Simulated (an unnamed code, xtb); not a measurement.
One start, two levels: [SnBr3]+, start shape: T-shaped.

```xyz
4

Sn     0.0339    -0.4719     0.4332
Br     0.8267     1.2088     2.2023
Br    -0.7590    -2.1527    -1.3359
Br    -0.1016     1.4157    -1.2995
```
Charge +1, spin multiplicity 1.

With GFN2-xTB (xtb 6.7.1) the first stationary point (minimum) lies 13.8 kcal/mol below the start; the intended bonds are there, in a shape that is trigonal planar; point group D3h.

Q: What does B3LYP (VWN5)-D3(BJ)/def2-TZVP with def2 ECPs, restricted (unnamed code) give from the same start?

A: The same connectivity: the first stationary point (minimum) lies 35.0 kcal/mol below the start; the intended bonds are there, in a shape that is trigonal planar; point group D3h.
Bonds (Å): Sn1–Br2 2.405, Sn1–Br3 2.405, Sn1–Br4 2.405; angles (°): Br2–Sn1–Br3 120.0, Br2–Sn1–Br4 120.0, Br3–Sn1–Br4 120.0.  Bonds are judged by distance (1.2 times the sum of covalent radii, 1.32 for bridging hydrogen, 1.5 where pieces are held stiffly; atoms across a flat four-ring of two O, N, S or halogen bridges, and doubly bridged s-block atoms, are not joined).
